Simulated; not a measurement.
Species: neutral titanium. Configuration: [Ar] 3d2 4s2.

Method: non-relativistic Kohn-Sham, exchange-only r2SCAN, spin-polarised, spherical densities, point nucleus; open shells are filled with parallel spins first; meta-GGA in the generalised Kohn-Sham scheme; computed with a radial shooting solver on a logarithmic mesh with Libxc functionals.

Energy parts (eV):
total: -23085.548
kinetic: 23085.548
electron-nucleus: -54713.136
Hartree: 9656.705
exchange: -1114.665

Orbitals (lengths in bohr, moments of r in powers of bohr; r(max) is where P^2 peaks; r(90%) holds 90 % of the orbital's charge):
| orbital | occ. | eigenvalue (eV) | <r> | r(max) | r(90%) |
|---|---|---|---|---|---|
| 1s down | 1 | -4856.613 | 0.07018 | 0.04614 | 0.125 |
| 1s up | 1 | -4856.590 | 0.07018 | 0.04614 | 0.125 |
| 2s up | 1 | -538.3299 | 0.3267 | 0.2709 | 0.507 |
| 2s down | 1 | -537.5577 | 0.3264 | 0.2708 | 0.506 |
| 2p up | 3 | -448.0149 | 0.2907 | 0.2207 | 0.477 |
| 2p down | 3 | -447.4280 | 0.2903 | 0.2206 | 0.476 |
| 3s up | 1 | -64.8720 | 1.015 | 0.8758 | 1.52 |
| 3s down | 1 | -62.2637 | 1.015 | 0.8758 | 1.52 |
| 3p up | 3 | -40.5175 | 1.090 | 0.9058 | 1.68 |
| 3p down | 3 | -37.8811 | 1.089 | 0.9061 | 1.67 |
| 4s up | 1 | -4.3208 | 3.515 | 2.925 | 5.29 |
| 3d up | 2 | -4.2484 | 1.575 | 0.9833 | 2.79 |
| 4s down | 1 | -3.5052 | 3.894 | 3.184 | 5.90 |
| 3d down | 0 | -1.7817 | 1.791 | 0.9906 | 3.39 |

The highest occupied level is 4s down at -3.505 eV. The density falls to 0.001 e/bohr^3 at r = 4.94 bohr. The spin density at the nucleus is 0.3335 e/bohr^3 (1s 0.0312, 2s -0.6241, 3s 0.1228, 4s 0.8036), a Fermi contact field of 17.5 T. Summed over all electrons, <r^2> = 50.07 bohr^2, which gives a Langevin (diamagnetic) susceptibility term of -39.7 x 10^-6 cm^3/mol.

The calculation behind this took 0.12 s on one thread (processor not recorded).
